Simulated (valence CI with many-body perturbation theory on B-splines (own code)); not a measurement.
## E1 transitions of Es⁶⁵⁺

Level of theory: relativistic CI+MBPT: six valence electrons over a frozen Dirac-Fock core [Ar] 3d10, radial functions for each j: 9 s, 9 p, 8 d, 6 f, 3 g, 1 h, with the one-electron correlation potential Σ1, the two-electron term Σ2, the three-electron term Σ3, Breit, model QED; selected CI, second order for the rest, scaled by the run's own slope (own B-spline code, finite nucleus).

No measured spectrum was set against this ion. As an estimate, large intervals hold to a few tenths of a per cent, small ones and those within an open d or f shell to about a per cent. Among the levels kept, up to 680 cm⁻¹ of a level comes from second order outside the variational space, and about a tenth of that is noise between levels of different J, which matters for small intervals.

Lines 101 to 150 of 184 in falling wavelength, among levels below 6015.3 × 10³ cm⁻¹, chosen from the strongest by gf and those to the six lowest levels. Wavelengths and rates use the calculated energies. Electric multipoles are in the length gauge with retardation, E1 and E2 with the static RPA response of the core. Weak lines are less certain than strong ones. Lines between different terms over intervals too small for the method are left out, as are lines whose strength nearly cancels. The highest levels of a list are the least certain.

Levels are named by their leading jj configuration (3d3/2^4 stands for four electrons in 3d with j = 3/2), which in mixed levels can hold well under half, so a name can repeat and another be missing. Letters in brackets count levels of one name in rising energy.

| λ vac (nm) | Upper | Lower | A (s⁻¹) | log gf | Branch % |
| --- | --- | --- | --- | --- | --- |
| 4.852 | (4s^2 4p1/2^2 4d3/2 4d5/2) J=2 | (4s^2 4p1/2^2 4p3/2 4d5/2) J=2 | 1.01e+09 | -2.75 | 0.1 |
| 4.840 | (4s^2 4p1/2^2 4d3/2 4d5/2) J=3 | (4s^2 4p1/2^2 4p3/2 4d5/2) J=4 | 2.25e+10 | -1.26 | 3.1 |
| 4.776 | (4s^2 4p1/2^2 4d3/2 4d5/2) J=4 | (4s^2 4p1/2^2 4p3/2 4d5/2) J=4 | 6.00e+10 | -0.73 | 16.9 |
| 4.774 | (4s^2 4p1/2^2 4d3/2 4d5/2) J=1 | (4s^2 4p1/2^2 4p3/2 4d5/2) J=2 | 4.29e+10 | -1.36 | 3.7 |
| 4.773 | (4s^2 4p1/2 4p3/2^2 4d3/2) J=2 [b] | (4s^2 4p1/2 4p3/2^3) J=1 | 3.25e+09 | -2.26 | 0.5 |
| 4.770 | (4s^2 4p1/2^2 4d3/2^2) J=0 | (4s^2 4p1/2^2 4p3/2 4d3/2) J=1 | 1.33e+11 | -1.34 | 100.0 |
| 4.766 | (4s^2 4p1/2^2 4p3/2 4f5/2) J=2 | (4s^2 4p1/2^2 4p3/2 4d5/2) J=1 | 4.35e+09 | -2.13 | 0.4 |
| 4.747 | (4s^2 4p1/2^2 4p3/2 4f5/2) J=3 | (4s^2 4p1/2^2 4p3/2 4d5/2) J=3 | 1.54e+10 | -1.44 | 1.3 |
| 4.720 | (4s^2 4p1/2^2 4p3/2 4f5/2) J=1 | (4s^2 4p1/2^2 4p3/2 4d5/2) J=1 | 1.03e+10 | -1.99 | 1.1 |
| 4.663 | (4s^2 4p1/2 4p3/2^2 4d3/2) J=3 [b] | (4s^2 4p1/2 4p3/2^3) J=2 | 4.07e+09 | -2.03 | 0.0 |
| 4.656 | (4s^2 4p1/2^2 4p3/2 4f5/2) J=2 | (4s^2 4p1/2^2 4p3/2 4d5/2) J=3 | 1.25e+10 | -1.69 | 1.2 |
| 4.616 | (4s^2 4p1/2 4p3/2^2 4d3/2) J=2 [c] | (4s^2 4p1/2 4p3/2^3) J=2 | 1.05e+09 | -2.78 | 0.0 |
| 4.570 | (4s^2 4p1/2 4p3/2^2 4d3/2) J=1 [b] | (4s^2 4p1/2 4p3/2^3) J=2 | 1.61e+10 | -1.82 | 0.1 |
| 4.528 | (4s^2 4p1/2^2 4p3/2 4f5/2) J=4 | (4s^2 4p1/2^2 4p3/2 4d5/2) J=3 | 2.29e+09 | -2.20 | 0.1 |
| 4.512 | (4s^2 4p1/2 4p3/2^2 4d3/2) J=2 [c] | (4s^2 4p1/2 4p3/2^3) J=1 | 3.52e+09 | -2.27 | 0.0 |
| 4.490 | (4s^2 4p1/2^2 4p3/2 4f5/2) J=3 | (4s^2 4p1/2^2 4p3/2 4d5/2) J=2 | 1.14e+09 | -2.62 | 0.1 |
| 4.468 | (4s^2 4p1/2 4p3/2^2 4d3/2) J=1 [b] | (4s^2 4p1/2 4p3/2^3) J=1 | 8.73e+09 | -2.11 | 0.0 |
| 4.408 | (4s^2 4p1/2^2 4p3/2 4f5/2) J=2 | (4s^2 4p1/2^2 4p3/2 4d5/2) J=2 | 9.65e+09 | -1.85 | 0.9 |
| 4.379 | (4s^2 4p1/2^2 4p3/2 4f5/2) J=3 | (4s^2 4p1/2^2 4p3/2 4d5/2) J=4 | 1.33e+08 | -3.57 | 0.0 |
| 4.368 | (4s^2 4p1/2^2 4p3/2 4f5/2) J=1 | (4s^2 4p1/2^2 4p3/2 4d5/2) J=2 | 7.89e+09 | -2.17 | 0.9 |
| 4.310 | (4s^2 4p1/2 4p3/2^2 4d3/2) J=1 [c] | (4s^2 4p1/2 4p3/2^3) J=1 | 5.97e+09 | -2.30 | 0.0 |
| 4.218 | (4s^2 4p1/2^2 4p3/2 4f7/2) J=3 | (4s^2 4p1/2^2 4p3/2 4d5/2) J=3 | 7.46e+10 | -0.86 | 14.2 |
| 4.199 | (4s^2 4p1/2^2 4p3/2 4f7/2) J=4 | (4s^2 4p1/2^2 4p3/2 4d5/2) J=3 | 1.39e+11 | -0.48 | 24.7 |
| 4.192 | (4s^2 4p1/2^2 4p3/2 4f5/2) J=4 | (4s^2 4p1/2^2 4p3/2 4d5/2) J=4 | 6.82e+09 | -1.79 | 0.4 |
| 4.145 | (4s^2 4p1/2^2 4p3/2 4f7/2) J=2 | (4s^2 4p1/2^2 4p3/2 4d5/2) J=1 | 2.50e+11 | -0.49 | 47.0 |
| 4.062 | (4s^2 4p1/2^2 4p3/2 4f7/2) J=2 | (4s^2 4p1/2^2 4p3/2 4d5/2) J=3 | 1.49e+07 | -4.74 | 0.0 |
| 4.014 | (4s^2 4p1/2^2 4p3/2 4f7/2) J=3 | (4s^2 4p1/2^2 4p3/2 4d5/2) J=2 | 4.32e+11 | -0.14 | 82.6 |
| 3.928 | (4s^2 4p1/2^2 4p3/2 4f7/2) J=5 | (4s^2 4p1/2^2 4p3/2 4d5/2) J=4 | 5.84e+11 | 0.17 | 100.0 |
| 3.925 | (4s^2 4p1/2^2 4p3/2 4f7/2) J=3 | (4s^2 4p1/2^2 4p3/2 4d5/2) J=4 | 3.51e+09 | -2.25 | 0.7 |
| 3.908 | (4s^2 4p1/2^2 4p3/2 4f7/2) J=4 | (4s^2 4p1/2^2 4p3/2 4d5/2) J=4 | 1.60e+11 | -0.48 | 28.3 |
| 3.872 | (4s^2 4p1/2^2 4p3/2 4f7/2) J=2 | (4s^2 4p1/2^2 4p3/2 4d5/2) J=2 | 2.67e+11 | -0.52 | 50.3 |
| 3.627 | (4s^2 4p1/2^2 4d5/2^2) J=2 | (4s^2 4p1/2^2 4p3/2 4d5/2) J=1 | 7.60e+11 | -0.13 | 34.4 |
| 3.613 | (4s^2 4p1/2^2 4d3/2 4d5/2) J=3 | (4s^2 4p1/2^2 4p3/2 4d3/2) J=3 | 2.24e+11 | -0.51 | 30.5 |
| 3.590 | (4s^2 4p1/2^2 4d5/2^2) J=4 | (4s^2 4p1/2^2 4p3/2 4d5/2) J=3 | 2.00e+12 | 0.54 | 82.1 |
| 3.578 | (4s^2 4p1/2^2 4d3/2 4d5/2) J=4 | (4s^2 4p1/2^2 4p3/2 4d3/2) J=3 | 2.90e+11 | -0.30 | 81.6 |
| 3.574 | (4s^2 4p1/2^2 4p3/2 4d5/2) J=2 | (4s^2 4p1/2^2 4p3/2^2) J=2 | 6.62e+11 | -0.20 | 100.0 |
| 3.563 | (4s^2 4p1/2^2 4d5/2^2) J=2 | (4s^2 4p1/2^2 4p3/2 4d5/2) J=3 | 2.61e+11 | -0.60 | 11.8 |
| 3.548 | (4s^2 4p1/2^2 4d3/2 4d5/2) J=2 | (4s^2 4p1/2^2 4p3/2 4d3/2) J=3 | 2.46e+10 | -1.63 | 2.6 |
| 3.548 | (4s^2 4p1/2^2 4d3/2 4d5/2) J=3 | (4s^2 4p1/2^2 4p3/2 4d3/2) J=2 | 4.54e+11 | -0.22 | 61.9 |
| 3.544 | (4s^2 4p1/2^2 4d3/2 4d5/2) J=2 | (4s^2 4p1/2^2 4p3/2 4d3/2) J=1 | 3.92e+11 | -0.43 | 41.3 |
| 3.502 | (4s^2 4p1/2^2 4d3/2 4d5/2) J=1 | (4s^2 4p1/2^2 4p3/2 4d3/2) J=1 | 4.99e+11 | -0.56 | 43.3 |
| 3.501 | (4s^2 4p1/2^2 4d5/2^2) J=0 | (4s^2 4p1/2^2 4p3/2 4d5/2) J=1 | 2.19e+12 | -0.39 | 100.0 |
| 3.497 | (4s^2 4p1/2^2 4p3/2 4d5/2) J=1 | (4s^2 4p1/2^2 4p3/2^2) J=0 | 1.08e+12 | -0.23 | 88.8 |
| 3.489 | (4s^2 4p1/2^2 4d3/2 4d5/2) J=1 | (4s^2 4p1/2^2 4p3/2 4d3/2) J=0 | 5.31e+11 | -0.54 | 46.1 |
| 3.485 | (4s^2 4p1/2^2 4d3/2 4d5/2) J=2 | (4s^2 4p1/2^2 4p3/2 4d3/2) J=2 | 4.98e+11 | -0.34 | 52.5 |
| 3.444 | (4s^2 4p1/2^2 4d3/2 4d5/2) J=1 | (4s^2 4p1/2^2 4p3/2 4d3/2) J=2 | 6.73e+10 | -1.44 | 5.8 |
| 3.426 | (4s^2 4p1/2^2 4p3/2 4d5/2) J=3 | (4s^2 4p1/2^2 4p3/2^2) J=2 | 1.94e+12 | 0.38 | 100.0 |
| 3.416 | (4s^2 4p1/2^2 4d5/2^2) J=2 | (4s^2 4p1/2^2 4p3/2 4d5/2) J=2 | 1.19e+12 | 0.02 | 53.7 |
| 3.375 | (4s^2 4p1/2^2 4d5/2^2) J=4 | (4s^2 4p1/2^2 4p3/2 4d5/2) J=4 | 4.25e+11 | -0.19 | 17.5 |
| 3.369 | (4s^2 4p1/2^2 4p3/2 4d5/2) J=1 | (4s^2 4p1/2^2 4p3/2^2) J=2 | 1.37e+11 | -1.16 | 11.2 |

Run time: the run behind this took 13 min of wall time on one thread of Intel Xeon at 2.3 GHz. The host was shared, so the time is rough.
